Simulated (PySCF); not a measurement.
C₃H₆AuN, triplet, geometry from GFN2-xTB (such geometries of metal compounds can be far from the true shape) (the multiplicity is a formal guess) (core potentials on Au). Base run: DF-PBE/def2-SVP (PySCF).

Here is a job for PySCF.
```python
from pyscf import gto, scf, dft

mol = gto.Mole()
mol.atom = '''
    Au    0.251495   -0.043214   -0.350652
    C     1.649225    0.484843   -1.841211
    H     2.622420    0.655833   -1.402478
    H     1.328889    1.372556   -2.368331
    H     1.693958   -0.354422   -2.525043
    C    -2.258886   -0.760868    2.472980
    N    -1.476906    0.413124    2.148691
    C    -0.686932    0.606385    1.240851
    H    -3.309935   -0.473525    2.459991
    H    -1.991792   -1.068536    3.483639
    H    -2.093765   -1.592026    1.777189
'''
mol.basis = 'def2-svp'
mol.ecp = {'Au': 'def2-svp'}
mol.charge = 0
mol.spin = 2
mol.verbose = 5
mol.build()

mf = dft.UKS(mol)
mf.xc = 'pbe'
mf = mf.density_fit(auxbasis='def2-universal-jkfit')
mf.kernel()
mf.analyze()
```

Each row names what was changed in the base input (with any setting that the change needs).

```
change                                                                                                                                                                                             basis functions        E (Eh)  HOMO (eV)  dipole (D)
-------------------------------------------------------------------------------------------------------------------------------------------------------------------------------------------------  ---------------  ------------  ---------  ----------
base                                                                                                                                                                                                           118    -307.97681      -3.66        1.26
basis = x2c-SVPall; relativity = spin-free X2C (without mol.ecp = {'Au': 'def2-svp'}; without mf = mf.density_fit(auxbasis='def2-universal-jkfit'))                                                            152  -19189.00685      -3.68        1.26
basis = jorge-DZP-DKH; relativity = none (without mol.ecp = {'Au': 'def2-svp'}; without mf = mf.density_fit(auxbasis='def2-universal-jkfit'))                                                                  153  -17553.00986      -2.52        2.06
basis = x2c-SVPall; relativity = none (without mol.ecp = {'Au': 'def2-svp'}; without mf = mf.density_fit(auxbasis='def2-universal-jkfit'))                                                                     152  -15712.18932      -1.96        2.13
basis = x2c-SVPall; relativity = spin-free X2C; nucleus = Gaussian (with mol.nucmod = 'G'; without mol.ecp = {'Au': 'def2-svp'}; without mf = mf.density_fit(auxbasis='def2-universal-jkfit'))                 152  -19185.89212      -3.68        1.26
basis = ANO-RCC-VDZP; relativity = spin-free X2C; nucleus = Gaussian (with mol.nucmod = 'G'; without mol.ecp = {'Au': 'def2-svp'}; without mf = mf.density_fit(auxbasis='def2-universal-jkfit'))               145  -19186.49553      -3.71        1.20
basis = ANO-RCC-VDZP; relativity = spin-free X2C (without mol.ecp = {'Au': 'def2-svp'}; without mf = mf.density_fit(auxbasis='def2-universal-jkfit'))                                                          145  -19190.27472      -3.72        1.20
basis = ANO-RCC-VDZP; relativity = none (without mol.ecp = {'Au': 'def2-svp'}; without mf = mf.density_fit(auxbasis='def2-universal-jkfit'))                                                                   145  -15525.87911      -1.59        2.67
basis = jorge-DZP-DKH; relativity = spin-free X2C (without mol.ecp = {'Au': 'def2-svp'}; without mf = mf.density_fit(auxbasis='def2-universal-jkfit'))                                                         153  -19156.56806      -3.83        1.38
basis = jorge-DZP-DKH; relativity = spin-free X2C; nucleus = Gaussian (with mol.nucmod = 'G'; without mol.ecp = {'Au': 'def2-svp'}; without mf = mf.density_fit(auxbasis='def2-universal-jkfit'))              153  -19153.78223      -3.83        1.38
```

Totals shift with the method and basis; they matter in differences.

Open shells are given as the SCF converged; they aren't shown to be the lowest states, and a large step between rows can be another state.

Basis sets contracted for a relativistic Hamiltonian are a mismatch without it, so the rows without relativity aren't non-relativistic limits. No row has spin-orbit coupling; sets with core potentials leave out the core electrons.
